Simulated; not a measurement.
Input (r2SCANh/def2-TZVPD):

Input:
```yaml
crystal:
  periodic: [false, false, false]
  atoms:
    - {symbol: C, position_ang: [-1.30140524, -1.18480293, 0.04320733]}
    - {symbol: I, position_ang: [0.21068024, 0.19180387, -0.00699469]}
    - {symbol: H, position_ang: [-1.68009966, -1.49242257, 1.00329335]}
    - {symbol: H, position_ang: [-1.67752164, -1.56436514, -0.89181858]}
basis:
  gaussian:
    orbitals: def2-TZVPD
hamiltonian:
  xc: {name: r2SCANh}
magnetization: {spin_polarized: true, initial_magnetization: 1}
output: {forces: true}
```

End of the output:

```
mean field: 0.46 GiB planned
mean field evaluation 1: about -9161.8637 eV, gradient 4.1e1 eV
mean field evaluation 2: about -9129.7333 eV, gradient 7.3e1 eV
mean field evaluation 4: about -9171.1835 eV, gradient 6.0e0 eV
mean field evaluation 8: about -9171.3919 eV, gradient 4.9e-2 eV
mean field evaluation 16: about -9171.4736 eV, gradient 3.2e-4 eV
mean field -9171.47356458 eV, -337.0454368502 hartree, gradient 1.9e-5 eV, S^2 0.760077; 0 other end points of the search recorded, 0 dependent functions left out
the calculation of the forces begins
reference -9171.47357617 eV, -337.0454372763 hartree; 17, 16 occupied and 97, 98 virtual orbitals, 693 factors
Total energy: -9171.47357617 eV, -337.0454372763 hartree
Atom 0 at    -1.301405    -1.184803     0.043207 Å, force     0.096189     0.087571    -0.003194 eV/Å
Atom 1 at     0.210680     0.191804    -0.006995 Å, force    -0.130749    -0.119034     0.004341 eV/Å
Atom 2 at    -1.680100    -1.492423     1.003293 Å, force     0.017277     0.015821     0.001765 eV/Å
Atom 3 at    -1.677522    -1.564365    -0.891819 Å, force     0.017283     0.015643    -0.002913 eV/Å
Dipole moment:    -0.129179    -0.117605     0.004289 e Å
```
